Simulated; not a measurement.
The neptunium ion Np+, 92 electrons, occupied as [Hg] 5f4 6p5.75 6d1 7s1 7p0.25 (fractional occupations, a model configuration).

Method: Dirac Kohn-Sham, PBE, spin-unpolarised, spherical densities, finite nucleus; open shells fill j = l - 1/2 first; Fermi nuclear charge, rms radius 5.7436 fm; computed with a radial shooting solver on a logarithmic mesh with Libxc functionals.

Energy parts (hartree):
total: -28859.6426
kinetic: 35496.8681
electron-nucleus: -74592.7537
Hartree: 10724.1298
exchange-correlation: -487.8868

Orbitals (lengths in bohr, moments of r in powers of bohr; r(max) is where P^2 peaks):
| orbital | occ. | eigenvalue (hartree) | r(max) |
|---|---|---|---|
| 1s1/2 | 2 | -4363.684 | 0.007972 |
| 2s1/2 | 2 | -818.6156 | 0.04778 |
| 2p1/2 | 2 | -790.5383 | 0.03397 |
| 2p3/2 | 4 | -642.1221 | 0.04303 |
| 3s1/2 | 2 | -207.5962 | 0.1349 |
| 3p1/2 | 2 | -194.6246 | 0.1247 |
| 3p3/2 | 4 | -160.3329 | 0.1427 |
| 3d3/2 | 4 | -139.5425 | 0.1097 |
| 3d5/2 | 6 | -132.6240 | 0.1144 |
| 4s1/2 | 2 | -53.44776 | 0.3001 |
| 4p1/2 | 2 | -47.54431 | 0.2958 |
| 4p3/2 | 4 | -38.55555 | 0.3305 |
| 4d3/2 | 4 | -29.09084 | 0.3181 |
| 4d5/2 | 6 | -27.44242 | 0.3281 |
| 4f5/2 | 6 | -14.99905 | 0.2784 |
| 4f7/2 | 8 | -14.56545 | 0.2827 |
| 5s1/2 | 2 | -12.14621 | 0.6220 |
| 5p1/2 | 2 | -9.82981 | 0.6391 |
| 5p3/2 | 4 | -7.67599 | 0.7110 |
| 5d3/2 | 4 | -4.26730 | 0.7665 |
| 5d5/2 | 6 | -3.94678 | 0.7900 |
| 6s1/2 | 2 | -2.07613 | 1.321 |
| 6p1/2 | 2 | -1.40138 | 1.439 |
| 6p3/2 | 3.75 | -1.04762 | 1.634 |
| 5f5/2 | 4 | -0.42372 | 1.011 |
| 5f7/2 | 0 | -0.38806 | 1.031 |
| 7s1/2 | 1 | -0.36018 | 3.256 |
| 6d3/2 | 1 | -0.32317 | 2.224 |
| 6d5/2 | 0 | -0.29952 | 2.330 |
| 7p1/2 | 0.25 | -0.23543 | 3.929 |
| 7p3/2 | 0 | -0.19821 | 4.482 |

The highest occupied level is 7p1/2 at -6.406 eV. The configuration is held as typed, so some empty levels lie below it. The density falls to 0.001 e/bohr^3 at r = 4.85 bohr. Summed over all electrons, <r^2> = 81.83 bohr^2, which gives a Langevin (diamagnetic) susceptibility term of -64.8 x 10^-6 cm^3/mol.

The run behind this took 0.36 s (wall time) on one thread (processor not recorded).
